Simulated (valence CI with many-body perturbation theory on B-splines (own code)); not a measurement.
**Which ion has this spectrum?**

A relativistic CI+MBPT calculation for an atom or ion with 7 electrons gives these levels (× 10³ cm⁻¹):

| J | Parity | E | g |
| --- | --- | --- | --- |
| 3/2 | odd | 0.00 | 1.27 |
| 3/2 | odd | 53847 | 1.40 |
| 5/2 | odd | 53985 | 1.12 |
| 1/2 | odd | 54754 | 0.56 |
| 5/2 | even | 58600 | 1.39 |
| 1/2 | even | 59994 | 1.91 |
| 3/2 | even | 60011 | 1.14 |
| 3/2 | odd | 108884 | 1.26 |
| 3/2 | even | 112923 | 1.57 |
| 5/2 | even | 113255 | 1.24 |
| 1/2 | even | 114266 | 1.30 |
| 3/2 | even | 114267 | 0.95 |
| 3/2 | odd | 119519 | 1.26 |
| 1/2 | even | 131315 | 1.96 |

The energies are calculated, and their last digits are not significant.

Which is it?
A. No95+
B. Lr96+
C. Fm93+
D. Es92+

A. No95+, ground level (2s^2 2p1/2^2 2p3/2) J=3/2.

The calculation behind this took 2.4 min of wall time on one thread of Arm Neoverse V2. The host was shared with other jobs, which can slow a run.
